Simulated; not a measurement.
Relaxation of SnMeEt3 (C₇H₁₈Sn) with RKS r2SCAN-D4/def2-SVP.

```sh
$ dft run in.yaml --threads 6 --pin off --events-out ev --progress --plain --max-ram 7833MiB
```

```yaml
crystal:
  periodic: [false, false, false]
  atoms:
    - {symbol: Sn, position_ang: [0.001750, -0.013940, 0.049860]}
    - {symbol: C, position_ang: [-0.001960, -0.029470, 2.258610]}
    - {symbol: H, position_ang: [0.231100, -1.022260, 2.627910]}
    - {symbol: H, position_ang: [-0.977060, 0.258720, 2.635760]}
    - {symbol: H, position_ang: [0.736760, 0.664340, 2.644450]}
    - {symbol: C, position_ang: [2.116600, -0.057760, -0.653520]}
    - {symbol: C, position_ang: [2.890430, -1.272800, -0.182330]}
    - {symbol: H, position_ang: [2.601900, 0.849320, -0.297820]}
    - {symbol: H, position_ang: [2.113470, -0.018560, -1.741260]}
    - {symbol: H, position_ang: [3.913380, -1.231900, -0.554750]}
    - {symbol: H, position_ang: [2.926270, -1.314940, 0.902980]}
    - {symbol: H, position_ang: [2.434760, -2.190670, -0.544120]}
    - {symbol: C, position_ang: [-1.015710, 1.842070, -0.649980]}
    - {symbol: C, position_ang: [-0.316150, 3.120080, -0.231640]}
    - {symbol: H, position_ang: [-2.029200, 1.829260, -0.252750]}
    - {symbol: H, position_ang: [-1.091500, 1.798400, -1.734610]}
    - {symbol: H, position_ang: [-0.869780, 3.985120, -0.595020]}
    - {symbol: H, position_ang: [-0.249260, 3.190830, 0.850560]}
    - {symbol: H, position_ang: [0.689990, 3.166330, -0.639520]}
    - {symbol: C, position_ang: [-1.093440, -1.812940, -0.678120]}
    - {symbol: C, position_ang: [-2.576990, -1.790310, -0.367950]}
    - {symbol: H, position_ang: [-0.632050, -2.685080, -0.218330]}
    - {symbol: H, position_ang: [-0.941120, -1.894230, -1.752860]}
    - {symbol: H, position_ang: [-3.049760, -2.699780, -0.737490]}
    - {symbol: H, position_ang: [-2.750890, -1.729580, 0.703040]}
    - {symbol: H, position_ang: [-3.061540, -0.940250, -0.841110]}
basis:
  gaussian: {orbitals: def2-SVP}
hamiltonian: {xc: r2scan, dispersion: d4}
scf: {lower_state_search: "off"}
output: {orbitals: {seedname: orbitals}}
relax: {f_tol: 0.03, max_steps: 70}
```

It took 48 s on 6 threads of AMD EPYC 7R43 on a shared host.

Positions (Å) and forces (eV/Å) at steps 1, 2, 3, 4, 6, 7, 8, 10 of 10:

```xyz
26
step=1 energy=-13375.8954 eV
Sn    0.002   -0.014    0.050    0.013    0.011   -0.104
C    -0.002   -0.029    2.259   -0.002   -0.003   -0.905
H     0.231   -1.022    2.628    0.129   -0.525    0.149
H    -0.977    0.259    2.636   -0.521    0.151    0.156
H     0.737    0.664    2.644    0.392    0.379    0.156
C     2.117   -0.058   -0.654   -0.736   -0.190    0.370
C     2.890   -1.273   -0.182   -0.272    0.348   -0.120
H     2.602    0.849   -0.298    0.123    0.510    0.120
H     2.113   -0.019   -1.741   -0.102    0.125   -0.510
H     3.913   -1.232   -0.555    0.498   -0.123   -0.093
H     2.926   -1.315    0.903    0.088   -0.135    0.534
H     2.435   -2.191   -0.544   -0.132   -0.525   -0.119
C    -1.016    1.842   -0.650    0.542   -0.540    0.367
C    -0.316    3.120   -0.232   -0.182   -0.417   -0.110
H    -2.029    1.829   -0.253   -0.497   -0.139    0.139
H    -1.091    1.798   -1.735   -0.084   -0.157   -0.515
H    -0.870    3.985   -0.595   -0.141    0.491   -0.095
H    -0.249    3.191    0.851    0.100    0.155    0.533
H     0.690    3.166   -0.640    0.517    0.137   -0.142
C    -1.093   -1.813   -0.678    0.187    0.742    0.347
C    -2.577   -1.790   -0.368    0.450    0.025   -0.079
H    -0.632   -2.685   -0.218    0.341   -0.371    0.179
H    -0.941   -1.894   -1.753    0.218   -0.007   -0.487
H    -3.050   -2.700   -0.737   -0.358   -0.355   -0.108
H    -2.751   -1.730    0.703   -0.221    0.031    0.514
H    -3.062   -0.940   -0.841   -0.351    0.379   -0.177
26
step=2 energy=-13376.0346 eV
Sn    0.003   -0.012    0.033   -0.021   -0.015    0.172
C    -0.002   -0.028    2.192    0.009    0.008   -0.078
H     0.286   -1.021    2.561    0.023   -0.061    0.083
H    -1.005    0.215    2.567   -0.069    0.013    0.087
H     0.711    0.715    2.572    0.041    0.051    0.096
C     2.056   -0.045   -0.645   -0.089   -0.074    0.049
C     2.840   -1.265   -0.167   -0.012    0.196   -0.120
H     2.515    0.889   -0.290    0.118    0.087   -0.016
H     2.023    0.006   -1.743    0.105    0.022   -0.134
H     3.877   -1.238   -0.532    0.146   -0.059   -0.012
H     2.882   -1.318    0.928    0.004   -0.020    0.153
H     2.394   -2.202   -0.525   -0.056   -0.136   -0.039
C    -0.994    1.783   -0.645    0.116   -0.036    0.056
C    -0.297    3.070   -0.217   -0.175   -0.107   -0.118
H    -2.020    1.734   -0.250   -0.132    0.059   -0.014
H    -1.065    1.709   -1.740   -0.074    0.075   -0.137
H    -0.843    3.956   -0.575   -0.019    0.157   -0.013
H    -0.226    3.152    0.876    0.022    0.016    0.155
H     0.724    3.134   -0.617    0.144    0.018   -0.044
C    -1.054   -1.765   -0.668   -0.014    0.118    0.028
C    -2.547   -1.754   -0.349    0.188   -0.092   -0.097
H    -0.555   -2.633   -0.212    0.014   -0.143   -0.008
H    -0.875   -1.820   -1.751   -0.030   -0.112   -0.131
H    -3.039   -2.665   -0.720   -0.124   -0.092   -0.020
H    -2.734   -1.700    0.732   -0.035    0.015    0.152
H    -3.055   -0.898   -0.813   -0.080    0.113   -0.051
26
step=3 energy=-13376.0546 eV
Sn    0.001   -0.014    0.043    0.014    0.008   -0.100
C    -0.003   -0.024    2.211   -0.005   -0.010    0.000
H     0.310   -1.010    2.588   -0.002    0.015    0.008
H    -1.012    0.193    2.594    0.013   -0.008    0.004
H     0.691    0.736    2.604   -0.014   -0.009   -0.009
C     2.060   -0.040   -0.657    0.038   -0.009    0.039
C     2.837   -1.262   -0.170    0.021    0.043   -0.030
H     2.537    0.892   -0.308    0.019    0.006   -0.007
H     2.053    0.009   -1.760   -0.028    0.003    0.004
H     3.884   -1.251   -0.521    0.008   -0.017    0.008
H     2.867   -1.315    0.931    0.004   -0.010    0.018
H     2.387   -2.203   -0.528   -0.006   -0.020   -0.001
C    -1.002    1.785   -0.657   -0.011    0.037    0.034
C    -0.300    3.069   -0.218   -0.045   -0.009   -0.028
H    -2.035    1.752   -0.270   -0.015    0.014   -0.009
H    -1.080    1.735   -1.756    0.009   -0.024    0.001
H    -0.836    3.970   -0.565    0.010    0.014    0.007
H    -0.227    3.141    0.880    0.007    0.008    0.019
H     0.726    3.131   -0.616    0.020    0.004   -0.001
C    -1.049   -1.775   -0.684   -0.036   -0.022    0.040
C    -2.540   -1.756   -0.349    0.026   -0.045   -0.026
H    -0.558   -2.656   -0.237   -0.004   -0.021   -0.007
H    -0.892   -1.852   -1.775    0.021    0.030    0.012
H    -3.053   -2.667   -0.707   -0.019    0.003    0.007
H    -2.715   -1.693    0.737   -0.011    0.002    0.016
H    -3.052   -0.896   -0.811   -0.012    0.014   -0.001
26
step=4 energy=-13376.0567 eV
Sn    0.002   -0.012    0.033   -0.001    0.002   -0.021
C    -0.006   -0.024    2.202   -0.002   -0.001    0.005
H     0.330   -1.001    2.582    0.004    0.001    0.003
H    -1.019    0.169    2.585   -0.001   -0.004    0.002
H     0.668    0.753    2.595   -0.002    0.003    0.002
C     2.069   -0.042   -0.655   -0.009   -0.007    0.005
C     2.844   -1.265   -0.168   -0.008    0.003    0.000
H     2.547    0.891   -0.309    0.004    0.000   -0.001
H     2.056    0.005   -1.758    0.003    0.000    0.000
H     3.891   -1.259   -0.519    0.000    0.002   -0.001
H     2.874   -1.318    0.933    0.001    0.000   -0.001
H     2.391   -2.205   -0.524    0.002    0.000    0.001
C    -1.002    1.793   -0.659    0.012   -0.004    0.004
C    -0.301    3.076   -0.215    0.000   -0.008   -0.001
H    -2.038    1.760   -0.281   -0.001    0.003   -0.002
H    -1.070    1.740   -1.760   -0.001    0.003    0.000
H    -0.831    3.980   -0.563   -0.001   -0.001    0.000
H    -0.233    3.147    0.884   -0.001    0.001   -0.001
H     0.728    3.137   -0.606   -0.002    0.002    0.001
C    -1.056   -1.777   -0.684   -0.003    0.008    0.003
C    -2.545   -1.765   -0.342    0.008    0.005    0.001
H    -0.559   -2.661   -0.248   -0.002   -0.003   -0.003
H    -0.902   -1.841   -1.775   -0.001   -0.001    0.001
H    -3.061   -2.672   -0.701    0.002   -0.001    0.000
H    -2.715   -1.707    0.747    0.000   -0.002    0.000
H    -3.061   -0.901   -0.795   -0.001   -0.002    0.002
26
step=6 energy=-13376.0571 eV rejected
Sn    0.002   -0.010    0.023   -0.003   -0.001    0.025
C    -0.011   -0.021    2.193   -0.001    0.004    0.103
H     0.422   -0.962    2.577   -0.048    0.108   -0.036
H    -1.044    0.069    2.574    0.118   -0.012   -0.035
H     0.582    0.823    2.587   -0.070   -0.098   -0.037
C     2.071   -0.049   -0.657   -0.003    0.004   -0.007
C     2.840   -1.272   -0.164    0.003   -0.016    0.009
H     2.552    0.884   -0.313   -0.003   -0.004    0.000
H     2.062   -0.005   -1.760    0.004   -0.002    0.001
H     3.889   -1.271   -0.511   -0.004    0.004   -0.002
H     2.867   -1.324    0.938   -0.001    0.004   -0.007
H     2.387   -2.213   -0.519    0.001    0.007    0.000
C    -0.992    1.800   -0.669   -0.001   -0.005   -0.012
C    -0.297    3.080   -0.209    0.014    0.011    0.011
H    -2.034    1.766   -0.305    0.007    0.000    0.000
H    -1.047    1.754   -1.771    0.000    0.005    0.004
H    -0.821    3.987   -0.560   -0.002   -0.005   -0.001
H    -0.243    3.146    0.891   -0.004   -0.003   -0.009
H     0.738    3.142   -0.585   -0.009   -0.003    0.001
C    -1.062   -1.772   -0.693    0.007   -0.002   -0.011
C    -2.545   -1.769   -0.325   -0.014    0.010    0.011
H    -0.554   -2.659   -0.276   -0.005    0.008   -0.003
H    -0.927   -1.823   -1.787   -0.005   -0.003    0.005
H    -3.064   -2.674   -0.686    0.005    0.000   -0.001
H    -2.698   -1.726    0.767    0.007   -0.002   -0.011
H    -3.073   -0.902   -0.759    0.008   -0.009    0.004
26
step=7 energy=-13376.0575 eV
Sn    0.002   -0.011    0.027    0.000   -0.001    0.008
C    -0.010   -0.022    2.196   -0.001    0.002    0.022
H     0.387   -0.976    2.579   -0.008    0.024   -0.009
H    -1.035    0.107    2.578    0.024   -0.005   -0.009
H     0.613    0.797    2.590   -0.017   -0.019   -0.009
C     2.070   -0.047   -0.656   -0.003    0.000   -0.001
C     2.842   -1.270   -0.165    0.001   -0.006    0.003
H     2.550    0.886   -0.312    0.000   -0.001    0.000
H     2.060   -0.002   -1.759    0.001    0.000    0.000
H     3.890   -1.267   -0.514   -0.001    0.001   -0.001
H     2.869   -1.321    0.936    0.000    0.001   -0.002
H     2.388   -2.211   -0.520    0.000    0.002    0.000
C    -0.995    1.798   -0.666    0.002   -0.003   -0.004
C    -0.298    3.079   -0.211    0.005    0.003    0.004
H    -2.035    1.764   -0.298    0.002    0.001   -0.001
H    -1.053    1.750   -1.768    0.000    0.001    0.001
H    -0.825    3.984   -0.561   -0.001   -0.001   -0.001
H    -0.241    3.146    0.889   -0.002   -0.001   -0.003
H     0.735    3.141   -0.592   -0.003    0.000    0.001
C    -1.060   -1.773   -0.690    0.002    0.002   -0.004
C    -2.544   -1.768   -0.330   -0.004    0.003    0.004
H    -0.555   -2.659   -0.268   -0.001    0.002   -0.001
H    -0.919   -1.828   -1.784   -0.002   -0.001    0.001
H    -3.062   -2.674   -0.691    0.002    0.000    0.000
H    -2.702   -1.721    0.761    0.003   -0.001   -0.003
H    -3.069   -0.902   -0.769    0.002   -0.003    0.002
26
step=8 energy=-13376.0576 eV
Sn    0.001   -0.009    0.020   -0.001    0.000    0.012
C    -0.015   -0.020    2.190   -0.001    0.004    0.075
H     0.436   -0.950    2.575   -0.038    0.080   -0.026
H    -1.049    0.049    2.569    0.090   -0.007   -0.027
H     0.559    0.836    2.585   -0.052   -0.076   -0.028
C     2.071   -0.052   -0.658   -0.003    0.002   -0.001
C     2.839   -1.275   -0.162    0.003   -0.004    0.001
H     2.553    0.880   -0.315   -0.001    0.001    0.000
H     2.064   -0.010   -1.761    0.000    0.000   -0.001
H     3.888   -1.275   -0.509    0.001    0.000    0.000
H     2.866   -1.324    0.940   -0.001    0.001    0.000
H     2.385   -2.216   -0.515   -0.001    0.000   -0.001
C    -0.987    1.803   -0.675   -0.001   -0.003   -0.006
C    -0.296    3.082   -0.207    0.004    0.004    0.004
H    -2.031    1.768   -0.319    0.003    0.000   -0.001
H    -1.034    1.760   -1.777    0.000    0.001    0.003
H    -0.818    3.989   -0.560    0.000    0.001    0.000
H    -0.252    3.145    0.894   -0.001   -0.001   -0.004
H     0.742    3.146   -0.575   -0.003   -0.002    0.001
C    -1.064   -1.768   -0.698    0.003   -0.002   -0.005
C    -2.543   -1.772   -0.316   -0.003    0.004    0.005
H    -0.550   -2.657   -0.291   -0.003    0.006   -0.003
H    -0.939   -1.812   -1.794   -0.002   -0.001    0.006
H    -3.062   -2.677   -0.680   -0.001    0.000    0.000
H    -2.686   -1.738    0.777    0.004    0.000   -0.008
H    -3.078   -0.904   -0.738    0.005   -0.006    0.004
26
step=10 energy=-13376.0581 eV
Sn    0.001   -0.009    0.021    0.001    0.001   -0.001
C    -0.018   -0.020    2.190   -0.001    0.000   -0.002
H     0.437   -0.945    2.575    0.000    0.000   -0.001
H    -1.050    0.043    2.567   -0.001   -0.001    0.001
H     0.549    0.837    2.586   -0.001    0.001    0.000
C     2.071   -0.052   -0.658    0.001    0.000    0.000
C     2.839   -1.276   -0.163    0.001    0.000    0.000
H     2.553    0.880   -0.315   -0.001   -0.001    0.000
H     2.063   -0.011   -1.761   -0.001    0.000    0.000
H     3.887   -1.276   -0.511    0.000   -0.001    0.000
H     2.866   -1.324    0.939    0.000    0.000    0.000
H     2.383   -2.217   -0.515    0.000    0.000    0.000
C    -0.985    1.804   -0.677   -0.001    0.000    0.001
C    -0.295    3.083   -0.206    0.001    0.000   -0.001
H    -2.030    1.769   -0.325    0.001   -0.001   -0.001
H    -1.027    1.761   -1.779    0.001    0.000    0.000
H    -0.816    3.990   -0.561    0.000    0.000    0.000
H    -0.255    3.146    0.894    0.000    0.000    0.000
H     0.744    3.147   -0.571    0.000    0.000    0.001
C    -1.064   -1.766   -0.700    0.000    0.000    0.001
C    -2.542   -1.774   -0.312   -0.001   -0.002   -0.001
H    -0.548   -2.656   -0.299    0.001    0.000   -0.001
H    -0.944   -1.806   -1.796    0.000    0.001    0.000
H    -3.061   -2.678   -0.677    0.000    0.001    0.001
H    -2.679   -1.744    0.782    0.000   -0.001    0.001
H    -3.079   -0.905   -0.729    0.000    0.000    0.001
```

In the def2 sets Sn takes a core potential; there is no spin–orbit coupling.
